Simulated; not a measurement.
Results of a calculation; reference values are marked as such.
Species: the rutherfordium ion Rf12+. Configuration: [Rn] 5f6. Level of theory: Dirac Kohn-Sham, LB94 model potential, spin-unpolarised, spherical densities, finite nucleus; open shells fill j = l - 1/2 first; Fermi nuclear charge, rms radius 5.95 fm (estimated from 0.836 A^(1/3) + 0.57 fm) (a radial shooting solver on a logarithmic mesh with Libxc functionals).

Unscreened Slater integrals over Kohn-Sham orbitals (hartree). Large and small components are both included. Empty in this configuration: 5f7/2.

integral,value
"F0(6p3/2,6p3/2)",0.72806
"F2(6p3/2,6p3/2)",0.40201
"F0(6p3/2,5f5/2)",0.84478
"F2(6p3/2,5f5/2)",0.34877
"G2(6p3/2,5f5/2)",0.15147
"G4(6p3/2,5f5/2)",0.12672
"F0(6p3/2,6p1/2)",0.77067
"G2(6p3/2,6p1/2)",0.38152
"F0(6p3/2,6s1/2)",0.78640
"G1(6p3/2,6s1/2)",0.45657
"F0(6p3/2,5f7/2)",0.84160
"F2(6p3/2,5f7/2)",0.35249
"G2(6p3/2,5f7/2)",0.15853
"G4(6p3/2,5f7/2)",0.13156
"F0(5f5/2,5f5/2)",1.1475
"F2(5f5/2,5f5/2)",0.59180
"F4(5f5/2,5f5/2)",0.39740
"F0(5f5/2,6p1/2)",0.93130
"G2(5f5/2,6p1/2)",0.24613
"F0(5f5/2,6s1/2)",0.96706
"G3(5f5/2,6s1/2)",0.24715
"F0(5f5/2,5f7/2)",1.1378
"F2(5f5/2,5f7/2)",0.58707
"F4(5f5/2,5f7/2)",0.39419
"G2(5f5/2,5f7/2)",0.58564
"G4(5f5/2,5f7/2)",0.39338
"G6(5f5/2,5f7/2)",0.29345
"F0(6p1/2,6p1/2)",0.82787
"F0(6p1/2,6s1/2)",0.84947
"G1(6p1/2,6s1/2)",0.59191
"F0(6p1/2,5f7/2)",0.92698
"G4(6p1/2,5f7/2)",0.19858
"F0(6s1/2,6s1/2)",0.87356
"F0(6s1/2,5f7/2)",0.96216
"G3(6s1/2,5f7/2)",0.25486
"F0(5f7/2,5f7/2)",1.1285
"F2(5f7/2,5f7/2)",0.58281
"F4(5f7/2,5f7/2)",0.39143
"F6(5f7/2,5f7/2)",0.29198

Cost: the run behind this took 0.23 s of wall time on one thread (processor not recorded).
